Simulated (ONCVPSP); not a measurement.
**Plane-wave convergence, ONCV potential for Fr**

ONCVPSP 4.0.1 input, shortened (lines: element, Z, core and valence counts, functional; n l f; lmax; l rc ep ncon nbas qcut; lloc lpopt rc5 dvloc0; l nproj debl; icmod fcfact rcfact), PBE, scalar-relativistic:

```
  Fr 87.00   13    3        4      upf
    1    0    2.00
    2    0    2.00
    2    1    6.00
    3    0    2.00
    3    1    6.00
    3    2   10.00
    4    0    2.00
    4    1    6.00
    4    2   10.00
    4    3   14.00
    5    0    2.00
    5    1    6.00
    5    2   10.00
    6    0    2.00
    6    1    6.00
    7    0    1.00
    2
    0    3.35    0.00    3    6    3.70
    1    2.85    0.00    4    8    4.80
    2    2.65    0.09    3    6    3.10
    2    5    2.65    0.00
    0    2    0.40
    1    2    2.50
    2    0    1.90
    3    4.00    1.10
```

**Question.** For each optimised wave give the share of its norm inside rc, the residual kinetic energy above qcut (Ha) and the cutoffs (Ha) for errors of 10, 1, 0.1 and 0.01 mHa per electron.

**Answer.**

```
         wave  norm inside rc  residual KE  10 mHa  1 mHa  0.1 mHa  0.01 mHa
           6s           0.987      5.7e-07     1.5    2.4      4.4       5.4
           7s           0.110      8.8e-07     1.2    1.9      4.6       5.8
           6p           0.801      4.9e-07     2.7    6.7      8.6      10.0
p projector 2           0.169      3.5e-05     6.1    8.8     11.0      19.4
d projector 1           0.292      4.6e-05     2.0    2.9      4.0      15.2
```

The occupied waves need 6.7 Ha and 8.6 Ha for 1 and 0.1 mHa.

The ONCVPSP run behind this took 4.5 s of wall time on one thread (processor not recorded).
